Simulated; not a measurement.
Reactions of C₄H₄O, SMILES `CC#CC=O`.

Computed with an electronic-structure code on PBE0-D4/def2-TZVP structures; ΔE is electronic, products minus reactants. CCSD(T)/CBS adds triple-zeta CCSD(T) − MP2 to the extrapolated MP2 energy (def2 sets, frozen cores). This one scheme is used for every species. DFT in def2-TZVPP. Triplets are unrestricted, without spin–orbit coupling. For Ge, Se outer-core shells are correlated without core-valence functions, which leaves a few kJ/mol of doubt a bond. Scalar relativity is left out up to krypton. One conformer a species, not always the lowest.

| reaction | ωB97M-V (kcal/mol) | ωB97X-V (kcal/mol) | r2SCAN-D4 (kcal/mol) |
| --- | --- | --- | --- |
| `CC#CC=O` → `C#COC=C` | 28.3 | 29.3 | 30.5 |
| `CC#CC=O` + `OC(F)[SeH]` → `COC(F)[SeH]` + `C#CC=O` | 19.2 | 18.8 | 21.3 |
| `CC#CC=O` → `C#CC(=C)O` | 8.8 | 10.5 | 9.7 |
| `CC#CC=O` + H–F → `O=CC#CF` + CH₄ | 26.7 | 26.0 | 26.1 |
| `CC#CC=O` + `NCF` → `O=CNCF` + `C#CC` | -10.5 | -10.8 | -9.5 |
| `CC#CC=O` + H₂S → `CC#CS` + `C=O` | 9.8 | 9.6 | 11.2 |
| `CC#CC=O` + `[SH][GeH3]` → `CC#C[S][GeH3]` + `C=O` | 8.4 | 8.3 | 9.6 |
| `CC#CC=O` → `C#CC=O` + `[CH2]` (triplet) | 112.0 | 114.2 | 107.7 |
| `CC#CC=O` + CH₃NH₂ → `CNC=O` + `C#CC` | -16.6 | -16.9 | -16.4 |
| `CC#CC=O` → `C=C1C=C1O` | 26.5 | 25.6 | 25.2 |

Q: Give the CCSD(T)/CBS values in the same order. (Best estimate.)

A: Computed: 28.8, 18.8, 7.7, 30.3, -9.5, 9.7, 7.8, 110.7, -15.3, 29.4 kcal/mol.

Largest T1 diagnostic: 0.016, for `C#CC=O`.

Wall-clock times of runs on species here (2 to 11 atoms): PBE0-D4/def2-TZVPP single point (21 runs), 0.15 to 12 s each; B97M-V/def2-TZVPP single point (18 runs), 0.45 to 29 s each; PBE0-D4/def2-TZVP relaxation (21 runs), 0.6 s to 2 min each; PBE0-D4/def2-TZVP vibrational analysis (18 runs), 1.2 s to 5.5 min each. They ran on 2 to 4 threads of various AMD EPYC, Arm Neoverse and Intel Xeon processors (where recorded). Some hosts were shared with other jobs. The program was a development build.
